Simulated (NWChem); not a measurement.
System: Al$_{2}$N$_{2}$H$_{4}$F$_{4}$; SMILES of its parts [F][Al]([F])[NH2].[F][Al]([NH2])[F]

```xyz
12

Al     0.0000     1.3850     0.0000
Al     0.0000    -1.3850     0.0000
N      0.0000     0.0000     1.3538
H     -0.8200     0.0000     1.9637
H      0.8200     0.0000     1.9637
F      1.4483     2.2072     0.0000
F     -1.4483     2.2072     0.0000
N      0.0000     0.0000    -1.3538
H     -0.8200     0.0000    -1.9637
H      0.8200     0.0000    -1.9637
F      1.4483    -2.2072     0.0000
F     -1.4483    -2.2072     0.0000
```
Atoms are numbered in this order, from 1.

Program: NWChem. All runs use the structure optimised with PBE0/def2-SVP. Level r2SCAN/def2-SVP: energy and gradient on several grids; changes count from the extra-fine grid, which is no exact limit either.

```csv
grid,size of the energy change (μHa),largest change of a gradient component (μHa/bohr)
xcoarse,50000,2000
coarse,1000,300
medium,300,50
fine,80,50
xfine,< 10,< 30
```
